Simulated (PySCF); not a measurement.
Identify the unknown among the candidates.

All candidates are C8H12.

- 13C NMR: chemical shifts (computed TMS as zero) by class: 150.7 (1 C), 145.8 (1 C), 137.0 (1 C), 122.4 (1 C), 40.0 (1 C), 28.8 (2 C), 17.1 (1 C) ppm [GIAO PBE0/pcSseg-1]
- 1H NMR: chemical shifts (computed TMS as zero) by class: 6.52 (1 H), 6.14 (1 H), 5.99 (1 H), 5.39 (1 H), 5.28 (1 H), 2.89 (1 H), 2.29 (2 H), 1.99 (1 H), 1.90 (2 H), 1.85 (1 H) ppm [GIAO PBE0/pcSseg-1]
- Rotational structure: rotational constants A, B, C: 8.197, 0.783, 0.761 GHz [GFN2-xTB]
- Dipole: 0.60 D [PBE0/pcSseg-1]

Gas-phase values; electronic properties from PySCF, density fitting. Levels stand in brackets. The structure is a single GFN2-xTB conformer in the gas phase; no vibrational or solvent corrections. Each NMR value is the plain mean over a class of atoms that symmetry, rotation or inversion makes alike.

Question: Which candidate is it?
A. `C=C/C=C/C1CCC1`
B. `C=C/C=C\C/C=C/C`
C. `C=C(CC)[C@H]1[C@@H]2C[C@@H]21`
D. `C=C[C@H](C)CC#CC`

Answer: A. It is `C=C/C=C/C1CCC1`. Numbering: `[CH2:1]=[CH:2]/[CH:3]=[CH:4]/[CH:5]1[CH2:6][CH2:7][CH2:8]1`. Its formula, C8H12, gives 3 degrees of unsaturation: 1 ring and 2 π bonds in the structure found. 8 carbons fall into 7 classes; from least to most shielded: alkene CH carbon [C4] (150.7 ppm), alkene CH carbon [C2] (145.8 ppm), alkene CH carbon [C3] (137.0 ppm), terminal =CH2 carbon [C1] (122.4 ppm), allylic carbon [C5] (40.0 ppm), four-membered-ring carbon [C6/C8] (28.8 ppm, 2 C), four-membered-ring carbon [C7] (17.1 ppm). Hydrogen classes from least to most shielded: 1 H on an alkene CH carbon, C2 (6.52 ppm), 1 H on an alkene CH carbon, C3 (6.14 ppm), 1 H on an alkene CH carbon, C4 (5.99 ppm), 1 H on a terminal =CH2 carbon, C1 (5.39 ppm), 1 H on a terminal =CH2 carbon, C1 (5.28 ppm), 1 H on an allylic carbon, C5 (2.89 ppm), 2 H on 2 four-membered-ring carbons, C6/C8 (2.29 ppm), 1 H on a four-membered-ring carbon, C7 (1.99 ppm), 2 H on 2 four-membered-ring carbons, C6/C8 (1.90 ppm), 1 H on a four-membered-ring carbon, C7 (1.85 ppm). By its constants the optimised geometry is an asymmetric top.

The others, at the same levels:
- `C=C[C@H](C)CC#CC` fails: it has 8 carbon classes against 7; its computed 13C shifts are 154.2 (1 C), 119.6 (1 C), 85.0 (1 C), 83.7 (1 C), 46.7 (1 C), 29.7 (1 C), 22.2 (1 C), 4.8 (1 C) ppm, 1H shifts are 5.88 (1 H), 5.40 (1 H), 5.18 (1 H), 2.36 (1 H), 2.16 (1 H), 1.99 (3 H), 1.94 (1 H), 1.20 (3 H) ppm and rotational constant A is 5.124 GHz (against 8.197 GHz).
- `C=C/C=C\C/C=C/C` fails: it has 8 carbon classes against 7; its computed 13C shifts are 140.2 (1 C), 139.5 (1 C), 136.7 (1 C), 136.5 (1 C), 134.8 (1 C), 124.4 (1 C), 37.9 (1 C), 22.1 (1 C) ppm, 1H shifts are 7.03 (1 H), 6.22 (1 H), 5.82 (1 H), 5.58 (1 H), 5.52 (1 H), 5.51 (1 H), 5.44 (1 H), 3.00 (2 H), 1.83 (3 H) ppm and rotational constant A is 6.966 GHz (against 8.197 GHz).
- `C=C(CC)[C@H]1[C@@H]2C[C@@H]21` fails: its computed 13C shifts are 159.0 (1 C), 119.4 (1 C), 47.8 (1 C), 37.3 (1 C), 26.4 (1 C), 15.8 (1 C), 4.1 (2 C) ppm, 1H shifts are 5.24 (1 H), 5.14 (1 H), 2.15 (2 H), 1.80 (2 H), 1.27 (1 H), 1.15 (3 H), 1.13 (1 H), 0.23 (1 H) ppm and rotational constant A is 3.624 GHz (against 8.197 GHz).

Each candidate is one conformer, not necessarily the lowest. Dipoles, sizes and rotational constants follow the conformer. The torsions of the flexible species, by atom-mapped SMILES:
- `[CH2:1]=[CH:2]/[CH:3]=[CH:4]/[CH:5]1[CH2:6][CH2:7][CH2:8]1`: C1–C2–C3–C4 179°, C3–C4–C5–C6 123°
- `[CH2:1]=[CH:2][C@H:3]([CH3:4])[CH2:5][C:6]#[C:7][CH3:8]`: C1–C2–C3–C4 -121°, C2–C3–C5–C6 -172°
- `[CH2:1]=[CH:2]/[CH:3]=[CH:4]\[CH2:5]/[CH:6]=[CH:7]/[CH3:8]`: C1–C2–C3–C4 178°, C3–C4–C5–C6 113°, C4–C5–C6–C7 116°
- `[CH2:1]=[C:2]([CH2:3][CH3:4])[C@H:5]1[C@@H:6]2[CH2:7][C@H:8]12`: C1–C2–C3–C4 -117°, C1–C2–C5–C6 -116°

Cost: 5 timed runs behind this (inputs of 20 atoms) needed 24 to 55 s of wall time each (median 28 s), on one thread of Arm Neoverse N1 or Arm Neoverse V2 (where recorded). Some hosts were shared with other jobs.
